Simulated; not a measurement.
Reaction (SMILES): C[SiH](Cl)O[SiH3] → C[SiH]O[SiH3] + Cl atom (the Cl-Si bond at the site shown breaks; other sites are not compared here)
Structures are relaxed separately at B3LYP-D3(BJ)/def2-TZVP, one conformer each, not searched for the lowest. Frequencies are from the program.

Quantity: bond dissociation energy (enthalpy at 298 K, with B3LYP-D3(BJ) rigid-rotor harmonic-oscillator terms), in kcal/mol. Valence correlation only, unless marked. UHF or UKS for open shells. Spin-orbit coupling is left out. No relativistic terms. Basis-set limits of correlation are two-point, X^-3; Hartree-Fock from the larger set.

```json
[
 {"level": "BLYP/def2-TZVPD", "program": "unnamed code", "bond dissociation energy (kcal/mol)": "107.3"},
 {"level": "revPBE-D4/def2-TZVPD", "program": "unnamed code + dftd4", "bond dissociation energy (kcal/mol)": "111.9"},
 {"level": "r2SCAN-D3(BJ)/def2-TZVPD", "program": "unnamed code + dftd3", "bond dissociation energy (kcal/mol)": "115.4"},
 {"level": "PBE0/STO-3G", "program": "unnamed code", "bond dissociation energy (kcal/mol)": "123.8"},
 {"level": "PBE0/6-31G*", "program": "unnamed code", "bond dissociation energy (kcal/mol)": "111.6"},
 {"level": "PBE0-D4/def2-TZVPD", "program": "unnamed code + dftd4", "bond dissociation energy (kcal/mol)": "115.4"},
 {"level": "SCS-MP2/aug-cc-pV(T+d)Z", "program": "unnamed code", "bond dissociation energy (kcal/mol)": "117.7"},
 {"level": "CCSD(T)/cc-pwCVTZ", "program": "unnamed code", "bond dissociation energy (kcal/mol)": "114.7"},
 {"level": "CCSD(T) with core electrons (1s frozen past Ne)/cc-pwCVTZ", "program": "unnamed code", "bond dissociation energy (kcal/mol)": "115.0"},
 {"level": "CCSD(T)/CBS(cc-pV(T+d)Z,cc-pV(Q+d)Z)", "program": "unnamed code", "bond dissociation energy (kcal/mol)": "119.6"}
]
```
